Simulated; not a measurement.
Species: Mt. Configuration: [Rn] 5f14 6d7 7s2 (a chosen configuration; the ground configuration is not known).

Method: scalar-relativistic Kohn-Sham, r2SCAN, spin-polarised, spherical densities, finite nucleus; open shells are filled with parallel spins first (spin-orbit coupling, left out, can overturn this in heavy ions); meta-GGA in the generalised Kohn-Sham scheme; Fermi nuclear charge, rms radius 6.02 fm (estimated from 0.836 A^(1/3) + 0.57 fm); computed with a radial shooting solver on a logarithmic mesh with Libxc functionals.

Energy parts (hartree):
total: -43594.9311
kinetic: 56391.7930
electron-nucleus: -115015.9799
Hartree: 15676.6232
exchange-correlation: -647.3675

Orbitals (lengths in bohr, moments of r in powers of bohr; r(max) is where P^2 peaks):
[
 {"orbital": "1s down", "occ.": "1", "eigenvalue (hartree)": "-6565.266", "<r^2>": "0.0001548", "<r>": "0.01033", "<r^4>": "7.408e-08", "r(max)": "0.005667"},
 {"orbital": "1s up", "occ.": "1", "eigenvalue (hartree)": "-6565.266", "<r^2>": "0.0001548", "<r>": "0.01033", "<r^4>": "7.408e-08", "r(max)": "0.005667"},
 {"orbital": "2s up", "occ.": "1", "eigenvalue (hartree)": "-1320.161", "<r^2>": "0.002258", "<r>": "0.04334", "<r^4>": "9.186e-06", "r(max)": "0.03617"},
 {"orbital": "2s down", "occ.": "1", "eigenvalue (hartree)": "-1320.156", "<r^2>": "0.002258", "<r>": "0.04334", "<r^4>": "9.186e-06", "r(max)": "0.03617"},
 {"orbital": "2p up", "occ.": "3", "eigenvalue (hartree)": "-1010.983", "<r^2>": "0.002286", "<r>": "0.04306", "<r^4>": "0.00001058", "r(max)": "0.03305"},
 {"orbital": "2p down", "occ.": "3", "eigenvalue (hartree)": "-1010.979", "<r^2>": "0.002286", "<r>": "0.04306", "<r^4>": "0.00001058", "r(max)": "0.03305"},
 {"orbital": "3s up", "occ.": "1", "eigenvalue (hartree)": "-351.6221", "<r^2>": "0.01463", "<r>": "0.1128", "<r^4>": "0.0003253", "r(max)": "0.1042"},
 {"orbital": "3s down", "occ.": "1", "eigenvalue (hartree)": "-351.6215", "<r^2>": "0.01463", "<r>": "0.1128", "<r^4>": "0.0003253", "r(max)": "0.1042"},
 {"orbital": "3p up", "occ.": "3", "eigenvalue (hartree)": "-268.5931", "<r^2>": "0.01720", "<r>": "0.1216", "<r^4>": "0.0004642", "r(max)": "0.1118"},
 {"orbital": "3p down", "occ.": "3", "eigenvalue (hartree)": "-268.5923", "<r^2>": "0.01720", "<r>": "0.1216", "<r^4>": "0.0004641", "r(max)": "0.1118"},
 {"orbital": "3d up", "occ.": "5", "eigenvalue (hartree)": "-215.0314", "<r^2>": "0.01465", "<r>": "0.1120", "<r^4>": "0.0003724", "r(max)": "0.09258"},
 {"orbital": "3d down", "occ.": "5", "eigenvalue (hartree)": "-215.0286", "<r^2>": "0.01465", "<r>": "0.1120", "<r^4>": "0.0003724", "r(max)": "0.09258"},
 {"orbital": "4s up", "occ.": "1", "eigenvalue (hartree)": "-99.01999", "<r^2>": "0.06549", "<r>": "0.2409", "<r^4>": "0.006106", "r(max)": "0.2311"},
 {"orbital": "4s down", "occ.": "1", "eigenvalue (hartree)": "-99.01698", "<r^2>": "0.06549", "<r>": "0.2409", "<r^4>": "0.006106", "r(max)": "0.2311"},
 {"orbital": "4p up", "occ.": "3", "eigenvalue (hartree)": "-72.06839", "<r^2>": "0.08152", "<r>": "0.2679", "<r^4>": "0.009606", "r(max)": "0.2561"},
 {"orbital": "4p down", "occ.": "3", "eigenvalue (hartree)": "-72.06643", "<r^2>": "0.08152", "<r>": "0.2679", "<r^4>": "0.009605", "r(max)": "0.2561"},
 {"orbital": "4d up", "occ.": "5", "eigenvalue (hartree)": "-51.57888", "<r^2>": "0.08803", "<r>": "0.2768", "<r^4>": "0.01173", "r(max)": "0.2588"},
 {"orbital": "4d down", "occ.": "5", "eigenvalue (hartree)": "-51.57601", "<r^2>": "0.08802", "<r>": "0.2768", "<r^4>": "0.01173", "r(max)": "0.2588"},
 {"orbital": "4f up", "occ.": "7", "eigenvalue (hartree)": "-32.14560", "<r^2>": "0.08043", "<r>": "0.2640", "<r^4>": "0.01094", "r(max)": "0.2192"},
 {"orbital": "4f down", "occ.": "7", "eigenvalue (hartree)": "-32.14249", "<r^2>": "0.08043", "<r>": "0.2640", "<r^4>": "0.01094", "r(max)": "0.2192"},
 {"orbital": "5s up", "occ.": "1", "eigenvalue (hartree)": "-24.83334", "<r^2>": "0.2577", "<r>": "0.4802", "<r^4>": "0.09207", "r(max)": "0.4637"},
 {"orbital": "5s down", "occ.": "1", "eigenvalue (hartree)": "-24.82366", "<r^2>": "0.2577", "<r>": "0.4802", "<r^4>": "0.09213", "r(max)": "0.4637"},
 {"orbital": "5p up", "occ.": "3", "eigenvalue (hartree)": "-16.01347", "<r^2>": "0.3412", "<r>": "0.5516", "<r^4>": "0.1640", "r(max)": "0.5269"},
 {"orbital": "5p down", "occ.": "3", "eigenvalue (hartree)": "-16.00573", "<r^2>": "0.3413", "<r>": "0.5517", "<r^4>": "0.1641", "r(max)": "0.5270"},
 {"orbital": "5d up", "occ.": "5", "eigenvalue (hartree)": "-8.64948", "<r^2>": "0.4430", "<r>": "0.6253", "<r^4>": "0.2893", "r(max)": "0.5806"},
 {"orbital": "5d down", "occ.": "5", "eigenvalue (hartree)": "-8.64321", "<r^2>": "0.4428", "<r>": "0.6252", "<r^4>": "0.2887", "r(max)": "0.5807"},
 {"orbital": "6s up", "occ.": "1", "eigenvalue (hartree)": "-4.19037", "<r^2>": "1.128", "<r>": "1.005", "<r^4>": "1.807", "r(max)": "0.9350"},
 {"orbital": "6s down", "occ.": "1", "eigenvalue (hartree)": "-4.16215", "<r^2>": "1.115", "<r>": "1.0000", "<r^4>": "1.759", "r(max)": "0.9331"},
 {"orbital": "6p up", "occ.": "3", "eigenvalue (hartree)": "-1.93370", "<r^2>": "1.805", "<r>": "1.268", "<r^4>": "4.824", "r(max)": "1.137"},
 {"orbital": "5f up", "occ.": "7", "eigenvalue (hartree)": "-1.87176", "<r^2>": "0.7076", "<r>": "0.7765", "<r^4>": "0.8814", "r(max)": "0.6532"},
 {"orbital": "6p down", "occ.": "3", "eigenvalue (hartree)": "-1.86947", "<r^2>": "1.772", "<r>": "1.256", "<r^4>": "4.655", "r(max)": "1.131"},
 {"orbital": "5f down", "occ.": "7", "eigenvalue (hartree)": "-1.85879", "<r^2>": "0.7003", "<r>": "0.7732", "<r^4>": "0.8549", "r(max)": "0.6530"},
 {"orbital": "7s up", "occ.": "1", "eigenvalue (hartree)": "-0.33244", "<r^2>": "7.791", "<r>": "2.624", "<r^4>": "94.55", "r(max)": "2.251"},
 {"orbital": "7s down", "occ.": "1", "eigenvalue (hartree)": "-0.27576", "<r^2>": "8.698", "<r>": "2.765", "<r^4>": "120.8", "r(max)": "2.323"},
 {"orbital": "6d up", "occ.": "5", "eigenvalue (hartree)": "-0.25685", "<r^2>": "4.462", "<r>": "1.948", "<r^4>": "36.88", "r(max)": "1.533"},
 {"orbital": "6d down", "occ.": "2", "eigenvalue (hartree)": "-0.17773", "<r^2>": "4.920", "<r>": "2.025", "<r^4>": "48.99", "r(max)": "1.527"}
]

The highest occupied level is 6d down at -4.836 eV. The electron density at the nucleus is 3.074e+07 e/bohr^3 (large components only).

Timing: the calculation behind this took 0.33 s of wall time on one thread (processor not recorded).
